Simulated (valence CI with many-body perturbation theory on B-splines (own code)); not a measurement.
**Bh⁶⁸⁺: calculated level list**

Method: configuration interaction combined with many-body perturbation theory (CI+MBPT): three valence electrons over a frozen Dirac-Fock core [Kr], a basis of 7 s, 7 p, 8 d, 6 f, 4 g, 1 h functions for each j, with the one-electron correlation potential Σ1 (screened to all orders), the two-electron term Σ2, the three-electron term Σ3, Breit, model QED; selected single and double excitations, second order for the rest, scaled by the run's own slope (own B-spline code, finite nucleus).

No measured spectrum was set against this ion. As an estimate, large intervals hold to a few tenths of a per cent, small ones and those within an open d or f shell to about a per cent. The list stops below the first excitations out of the core. Only levels of the ground parity were solved; by the run's estimate the other parity begins above the list, which can be wrong where configurations are misplaced.

Levels 1 to 7 of 7, with energies above the lowest level, (4d3/2^3) J=3/2. "Leading %" is the weight of the configuration and term that name the level; weights of strongly mixed levels are sums over their largest components and can fall short, so below about 35 % the name and the second component can differ from the true leading terms, or belong to a minority configuration. In the jj column 3d3/2^4 stands for four electrons in 3d with j = 3/2.

```csv
No.,Configuration,Term,J,E (cm⁻¹),Leading %,Leading jj,Second component
1,4d3,2D,3/2,0,44,4d3/2^3 (100 %),37 % 4d3 4F
2,4d3,4F,5/2,980730,77,4d3/2^2 4d5/2 (100 %),20 % 4d3 2D
3,4d3,4P,3/2,1008700,38,4d3/2^2 4d5/2 (100 %),35 % 4d3 4F
4,4d3,2H,9/2,1034800,51,4d3/2^2 4d5/2 (100 %),40 % 4d3 2G
5,4d3,2G,7/2,1038900,51,4d3/2^2 4d5/2 (100 %),26 % 4d3 2F
6,4d3,4P,1/2,1039000,55,4d3/2^2 4d5/2 (100 %),45 % 4d3 2P
7,4d3,2D,5/2,1169300,54,4d3/2^2 4d5/2 (100 %),25 % 4d3 2F
```

The ionisation energy to 4d2 3F_2 of the next ion comes out as 4980.3 eV (NIST: 4980 ± 50 eV (theoretical)). All 7 levels together are meant to be complete up to 1881800 cm⁻¹.

Run time: the calculation behind this took 31 s of wall time on one thread of Arm Neoverse V2. The host was shared with other jobs.
